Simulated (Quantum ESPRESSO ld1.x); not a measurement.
H I, configuration 1s1. Calculated with ld1.x of Quantum ESPRESSO 7.5: scalar-relativistic Kohn-Sham, exchange-only LDA, spin-polarised, spherical densities, point nucleus; open shells are filled with parallel spins first.

Normalised radial functions P(r) = r R(r), r in bohr:

| r | 1s up |
|---|---|
| 0.05437 | 0.0993 |
| 0.05843 | 0.1063 |
| 0.06329 | 0.1146 |
| 0.06802 | 0.1226 |
| 0.07368 | 0.1320 |
| 0.07982 | 0.1422 |
| 0.08578 | 0.1519 |
| 0.09292 | 0.1633 |
| 0.1007 | 0.1756 |
| 0.1082 | 0.1872 |
| 0.1172 | 0.2010 |
| 0.1259 | 0.2141 |
| 0.1364 | 0.2295 |
| 0.1478 | 0.2458 |
| 0.1588 | 0.2612 |
| 0.172 | 0.2792 |
| 0.1864 | 0.2981 |
| 0.2003 | 0.3159 |
| 0.217 | 0.3365 |
| 0.2332 | 0.3558 |
| 0.2526 | 0.3779 |
| 0.2736 | 0.4008 |
| 0.2941 | 0.4220 |
| 0.3185 | 0.4459 |
| 0.3423 | 0.4679 |
| 0.3708 | 0.4925 |
| 0.4017 | 0.5172 |
| 0.4317 | 0.5392 |
| 0.4677 | 0.5634 |
| 0.5066 | 0.5869 |
| 0.5444 | 0.6073 |
| 0.5898 | 0.6286 |
| 0.6338 | 0.6465 |
| 0.6866 | 0.6644 |
| 0.7438 | 0.6800 |
| 0.7993 | 0.6916 |
| 0.8659 | 0.7015 |
| 0.938 | 0.7079 |
| 1.008 | 0.7103 |
| 1.092 | 0.7089 |
| 1.174 | 0.7037 |
| 1.271 | 0.6936 |
| 1.377 | 0.6785 |
| 1.48 | 0.6608 |
| 1.603 | 0.6366 |
| 1.723 | 0.6108 |
| 1.866 | 0.5781 |
| 2.022 | 0.5414 |
| 2.173 | 0.5056 |
| 2.354 | 0.4633 |
| 2.55 | 0.4191 |
| 2.74 | 0.3785 |
| 2.968 | 0.3333 |
| 3.19 | 0.2932 |
| 3.456 | 0.2503 |
| 3.743 | 0.2098 |
| 4.023 | 0.1760 |
| 4.358 | 0.1421 |
| 4.721 | 0.1121 |
| 5.073 | 0.0888 |
| 5.496 | 0.0669 |
| 5.906 | 0.0507 |
| 6.398 | 0.0362 |

1s up: eigenvalue -6.719 eV, 0 radial nodes, <r> = 1.60 bohr, 90 % of the charge inside 2.89 bohr.

Run time: the calculation behind this took 0.68 s on one thread (processor not recorded).
